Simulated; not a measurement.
Basis sets compared for SnHMe2(OSiMe3) (C₅H₁₆OSiSn). Total charge 0; singlet. Geometry PBE-D4/def2-SVP. The program on 2 threads of AMD EPYC 7R13 on a shared host and a share (18 GiB) of an NVIDIA H100 80GB HBM3; times are rough, and most runs start from earlier orbitals.

Cartesian coordinates in Å:
```
Sn 0.869 1.602 -0.528
H 0.323 2.347 0.950
C 3.021 1.614 -0.733
H 3.480 1.168 0.169
H 3.394 2.649 -0.861
H 3.299 1.011 -1.619
C -0.181 2.342 -2.270
H -1.272 2.241 -2.113
H 0.117 1.743 -3.151
H 0.066 3.407 -2.450
O 0.405 -0.361 -0.432
Si -0.633 -1.184 0.602
C 0.067 -1.190 2.360
C -0.773 -2.950 -0.045
C -2.338 -0.358 0.617
H -0.580 -1.766 3.055
H 0.154 -0.158 2.761
H 1.078 -1.648 2.381
H 0.224 -3.436 -0.077
H -1.435 -3.567 0.598
H -1.186 -2.961 -1.075
H -2.277 0.685 0.996
H -2.773 -0.324 -0.404
H -3.050 -0.906 1.270
```

In the def2 sets Sn takes a core potential, while STO-3G treats all electrons; there is no spin–orbit coupling.

STO-3G and 6-31G are all-electron sets without relativity, so their totals don't compare with the def2 sets.

Binding counts from free atoms (Sn triplet, H doublet, C triplet, O triplet, Si triplet) in the same basis, without a counterpoise term.

| level | functions | energy (Eh) | HOMO (eV) | LUMO (eV) | binding per atom (eV) | wall time |
| --- | --- | --- | --- | --- | --- | --- |
| HF/STO-3G | 82 | -6519.2267 | -7.56 | 9.96 | 3.73 | 2.3 s |
| PBE-D4/def2-SVP | 208 | -778.4516 | -5.81 | -0.44 | 3.89 | 2.1 s |
| PBE0-D4/def2-SVP | 208 | -778.5395 | -7.26 | 0.49 | 3.86 | 2.5 s |

(1) Estimate the rows for HF/def2-TZVP (with forces), PBE-D4/def2-TZVP, PBE0-D4/def2-TZVP.

## Answers

(1) 
```json
{"level": "HF/def2-TZVP (with forces)", "functions": "369", "energy (Eh)": "-776.0168", "HOMO (eV)": "-10.58", "LUMO (eV)": "2.60", "binding per atom (eV)": "2.89", "wall time": "3.8 s"}
{"level": "PBE-D4/def2-TZVP", "functions": "369", "energy (Eh)": "-778.8884", "HOMO (eV)": "-6.01", "LUMO (eV)": "-0.78", "binding per atom (eV)": "3.89", "wall time": "4.6 s"}
{"level": "PBE0-D4/def2-TZVP", "functions": "369", "energy (Eh)": "-778.9662", "HOMO (eV)": "-7.39", "LUMO (eV)": "0.15", "binding per atom (eV)": "3.85", "wall time": "3.4 s"}
```
